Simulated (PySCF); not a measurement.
BrZn, charge +1. Atoms are numbered in the order given.

```xyz
2

Zn     0.0000     0.0000    -1.1805
Br     0.0000     0.0000     1.0119
```
Charge +1, spin multiplicity 1.

The structure is a stationary point at PBE0-D3(BJ)/def2-TZVP. The spin state was assumed, not searched.

The numbers are results of PySCF with PBE/def2-TZVPD, not measurements.

Mulliken values depend strongly on the basis, most of all with diffuse functions as here. ESP charges are fitted to the potential on shells at 1.4 to 2.0 van der Waals radii. Atomic charges (e):

```
atom  Mulliken  ESP fit    IAO  meta-Löwdin
----  --------  -------  -----  -----------
Zn1       0.68     1.06   1.32         1.23
Br2       0.32    -0.06  -0.32        -0.23
```
